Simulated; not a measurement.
Ionisation ladder of rutherfordium, from Rf I to Rf XIII. Each ion is in the ground configuration listed by NIST, and IE = E(next ion) - E(this ion). All-electron calculation, Dirac Kohn-Sham, BLYP, spin-unpolarised, spherical densities, finite nucleus; open shells fill j = l - 1/2 first; Fermi nuclear charge, rms radius 5.95 fm (estimated from 0.836 A^(1/3) + 0.57 fm). Program: a radial shooting solver on a logarithmic mesh with Libxc functionals.

\begin{tabular}{lrrrrrrrr}
species & configuration & IE, Delta-SCF (eV) & -e(HOMO) (eV) & HOMO & <r> HOMO (bohr) & IE, NIST (eV) & kind & error (eV) \\ \hline
Rf I & [Rn] 5f14 6d2 7s2 & 5.905 & 2.295 & 6d3/2 & 2.73 & 6.02 & theory & -0.115 \\
Rf II & [Rn] 5f14 6d1 7s2 & 14.302 & 9.843 & 6d3/2 & 2.37 & 14.35 & theory & -0.048 \\
Rf III & [Rn] 5f14 7s2 & 24.139 & 20.272 & 7s1/2 & 2.84 & 23.84 & theory & +0.299 \\
Rf IV & [Rn] 5f14 7s1 & 32.179 & 28.082 & 7s1/2 & 2.71 & 31.87 & theory & +0.309 \\
Rf V & [Rn] 5f14 & 63.538 & 54.185 & 5f7/2 & 0.947 & 64 & theory & -0.462 \\
Rf VI & [Rn] 5f13 & 83.031 & 73.094 & 5f7/2 & 0.921 & 77 & theory & +6.031 \\
Rf VII & [Rn] 5f12 & 103.61 & 93.148 & 5f7/2 & 0.898 & 102 & theory & +1.6 \\
Rf VIII & [Rn] 5f11 & 125.17 & 114.23 & 5f7/2 & 0.877 & 119 & theory & +6.2 \\
Rf IX & [Rn] 5f10 & 147.64 & 134.27 & 6p3/2 & 1.34 & 146 & theory & +1.5 \\
Rf X & [Rn] 5f9 & 170.96 & 152.85 & 6p3/2 & 1.31 & 169 & theory & +2.0 \\
Rf XI & [Rn] 5f8 & 195.08 & 172.02 & 6p3/2 & 1.28 & 193 & theory & +2.1 \\
Rf XII & [Rn] 5f7 & 219.96 & 191.74 & 6p3/2 & 1.26 & 225 & theory & -5.0 \\
Rf XIII & [Rn] 5f6 & 249.84 & 212.00 & 6p3/2 & 1.23 & 244 & theory & +5.8 \\
\end{tabular}

Reference values: NIST Atomic Spectra Database (exp. = measured, semi-emp. = semi-empirical, theory = theoretical value adopted there). The ionisation energy per charge of the ion left behind rises most, in proportion, at Rf V ([Rn] 5f14), from 8.045 to 12.708 eV. Spin polarisation and multiplet splitting are left out, so open shells lie too high by an amount that depends on their filling.

Beside tabulated values, note that spin-unpolarised runs miss the spin-polarisation part of the exchange energy of open shells.

Cost: 14 timed runs behind this took 0.24 to 0.3 s of wall time each (median 0.26 s), on one thread (processor not recorded).
